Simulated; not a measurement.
`BB(C)Cl` + H₂ → `BBC` + HCl at 700 K and 1 bar (hydrogenolysis of a B–Cl bond).

Calculated with an electronic-structure code (gas phase, PBE0-D4/def2-TZVP geometries, no zero-point term in ΔE). CBS: MP2 limit from def2 TZ/QZ plus the TZ coupled-cluster correction, frozen cores. This one scheme is used for every species.

```tsv
species	CCSD(T)/CBS energy (Eh)	H − E (kJ/mol)	S (J/(mol·K))
`BB(C)Cl`	-550.43734	227.6	423.7
H₂	-1.17544	46.8	155.3
`BBC`	-91.20122	237.7	381.9
HCl	-460.38127	38.4	211.8
```

H − E and S are ideal-gas, rigid-rotor, harmonic terms from PBE0-D4/def2-TZVP, for one conformer and one mirror image of each species. For small species the MP2-based limit differs from directly extrapolated CCSD(T) by up to some mEh (0.8 for H₂); such offsets cancel only in part. 1 Eh = 2625.50 kJ/mol, R = 8.31446 J/(mol·K).

Q: By hand: ΔE, ΔH, ΔS and ΔG.

A: ΔE = (-91.20122) + (-460.38127) − (-550.43734) − (-1.17544) = 0.03029 Eh = 79.5 kJ/mol. Δ(H − E) = 237.7 + 38.4 − 227.6 − 46.8 = 1.7, so ΔH = 81.2 kJ/mol. ΔS = 381.9 + 211.8 − 423.7 − 155.3 = 14.7 J/(mol·K). ΔG = 81.2 − 700 × (14.7)/1000 = 70.9 kJ/mol.

Q: By hand: the equilibrium constant, and the temperature at which ΔG would vanish if ΔH and ΔS stayed fixed.

A: log₁₀ K = −ΔG/(RT ln 10) = -5.3. ΔG = 0 at ΔH/ΔS = 5524 K, far beyond where these terms or the molecules hold.

The number of gas molecules stays the same, so ΔS is small and ΔH decides. A doubt of 5 kJ/mol in ΔE shifts log₁₀ K by 0.4 here. Other conformers and mirror images would add mixing entropy, several J/(mol·K) or more a flexible species. These are equilibria of isolated gas molecules and say nothing of rates. Largest T1 diagnostic: 0.011 (customary marks: 0.02 for closed shells, 0.045 for open ones).

Wall times of runs on species here (2 to 9 atoms): PBE0-D4/def2-TZVP relaxation (4 runs), 0.15 to 60 s each; PBE0-D4/def2-TZVP vibrational analysis (4 runs), 0.15 s to 2.2 min each. They ran on 2 threads of Arm Neoverse V1 (where recorded). Some hosts were shared, so the times are rough. The program was a development build.
